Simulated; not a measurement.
All-electron atom: Ts in [Rn] 5f14 6d8 7s2 7p5 6f2 (a chosen configuration; the ground configuration is not known).

Calculated with a radial shooting solver on a logarithmic mesh with Libxc functionals: Dirac Kohn-Sham, BLYP, spin-unpolarised, spherical densities, finite nucleus; open shells are shared between the two j in proportion to 2j + 1; Fermi nuclear charge, rms radius 6.13 fm (estimated from 0.836 A^(1/3) + 0.57 fm).

Energy parts (eV):
total: -1456510.49
kinetic: 2198727.08
electron-nucleus: -4141380.51
Hartree: 507153.76
exchange-correlation: -21010.82

Orbitals (lengths in bohr, moments of r in powers of bohr):
| orbital | occ. | eigenvalue (eV) | <r^4> |
|---|---|---|---|
| 1s1/2 | 2 | -216234.4 | 4.665e-08 |
| 2s1/2 | 2 | -44963.76 | 5.386e-06 |
| 2p1/2 | 2 | -44057.63 | 2.684e-06 |
| 2p3/2 | 4 | -30028.49 | 9.590e-06 |
| 3s1/2 | 2 | -12197.42 | 0.0001971 |
| 3p1/2 | 2 | -11704.42 | 0.0001551 |
| 3p3/2 | 4 | -8285.429 | 0.0003867 |
| 3d3/2 | 4 | -7464.504 | 0.0002300 |
| 3d5/2 | 6 | -6916.625 | 0.0002867 |
| 4s1/2 | 2 | -3585.287 | 0.003684 |
| 4p1/2 | 2 | -3332.138 | 0.003475 |
| 4p3/2 | 4 | -2343.388 | 0.007555 |
| 4d3/2 | 4 | -1939.793 | 0.007029 |
| 4d5/2 | 6 | -1788.729 | 0.008393 |
| 4f5/2 | 6 | -1261.030 | 0.006615 |
| 4f7/2 | 8 | -1215.935 | 0.007180 |
| 5s1/2 | 2 | -993.6740 | 0.05155 |
| 5p1/2 | 2 | -875.9790 | 0.05484 |
| 5p3/2 | 4 | -583.2785 | 0.1166 |
| 5d3/2 | 4 | -409.3464 | 0.1473 |
| 5d5/2 | 6 | -369.3861 | 0.1765 |
| 6s1/2 | 2 | -221.3354 | 0.7838 |
| 6p1/2 | 2 | -175.5138 | 0.9732 |
| 5f5/2 | 6 | -161.0669 | 0.3112 |
| 5f7/2 | 8 | -151.8921 | 0.3411 |
| 6p3/2 | 4 | -106.1162 | 2.301 |
| 6d3/2 | 3.2 | -49.9519 | 4.983 |
| 6d5/2 | 4.8 | -43.2131 | 6.314 |
| 7s1/2 | 2 | -36.5517 | 18.22 |
| 7p1/2 | 1.66667 | -23.8082 | 30.92 |
| 7p3/2 | 3.33333 | -13.2000 | 93.16 |
| 7d3/2 | 0 | -3.1365 | 833.0 |
| 7d5/2 | 0 | -2.7317 | 1143 |
| 6f5/2 | 0.857143 | -0.3391 | 21620 |
| 6f7/2 | 1.14286 | -0.2728 | 39840 |

The highest occupied level is 6f7/2 at -0.273 eV. The configuration is held as typed, so some empty levels lie below it. The density falls to 0.001 e/bohr^3 at r = 4.76 bohr. Summed over all electrons, <r^2> = 300.1 bohr^2, which gives a Langevin (diamagnetic) susceptibility term of -238 x 10^-6 cm^3/mol.

The run behind this took 0.46 s on one thread (processor not recorded).
